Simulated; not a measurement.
`CC[SiH2]F` → H–F + `CC[SiH]` at 400 K and 1 bar (silylene formation by 1,1-elimination).

Computed with an electronic-structure code on PBE0-D4/def2-TZVP structures; ΔE is electronic, products minus reactants. CCSD(T)/CBS is the MP2 limit (def2-TZVPP, def2-QZVPP) plus CCSD(T) − MP2 in def2-TZVPP, frozen cores. This one scheme is used for every species. One conformer a species, not always the lowest.

```csv
species,CCSD(T)/CBS energy (Eh),H − E (kJ/mol),S (J/(mol·K))
`CC[SiH2]F`,-469.26003,252.8,349.8
H–F,-100.39570,36.5,182.2
`CC[SiH]`,-368.72354,210.2,315.9
```

H − E and S are ideal-gas, rigid-rotor, harmonic terms from PBE0-D4/def2-TZVP, for one conformer and one mirror image of each species. 1 Eh = 2625.50 kJ/mol, R = 8.31446 J/(mol·K).

Q: By hand: ΔE, ΔH, ΔS and ΔG.

A: ΔE = (-100.39570) + (-368.72354) − (-469.26003) = 0.14079 Eh = 369.6 kJ/mol. Δ(H − E) = 36.5 + 210.2 − 252.8 = -6.1, so ΔH = 363.5 kJ/mol. ΔS = 182.2 + 315.9 − 349.8 = 148.3 J/(mol·K). ΔG = 363.5 − 400 × (148.3)/1000 = 304.2 kJ/mol.

Q: By hand: the equilibrium constant, and the temperature at which ΔG would vanish if ΔH and ΔS stayed fixed.

A: log₁₀ K = −ΔG/(RT ln 10) = -39.7. ΔG = 0 at ΔH/ΔS = 2451 K.

The number of gas molecules changes by +1, which sets the sign of ΔS. A doubt of 5 kJ/mol in ΔE shifts log₁₀ K by 0.7 here. Other conformers and mirror images would add mixing entropy, several J/(mol·K) or more a flexible species. These are equilibria of isolated gas molecules and say nothing of rates. Largest T1 diagnostic: 0.012 (customary marks: 0.02 for closed shells, 0.045 for open ones).

Wall-clock times of runs on species here (2 to 11 atoms): PBE0-D4/def2-TZVPP single point (3 runs), 0.15 to 3 s each on 2 threads; PBE0-D4/def2-TZVP vibrational analysis (3 runs), 1.2 s to 1.7 min each on 2 threads, plus one NVIDIA H100 GPU for one of the runs. The processor was AMD EPYC 7R13 (where recorded). Some hosts and some GPUs were shared, so the times are rough. The program was a development build.
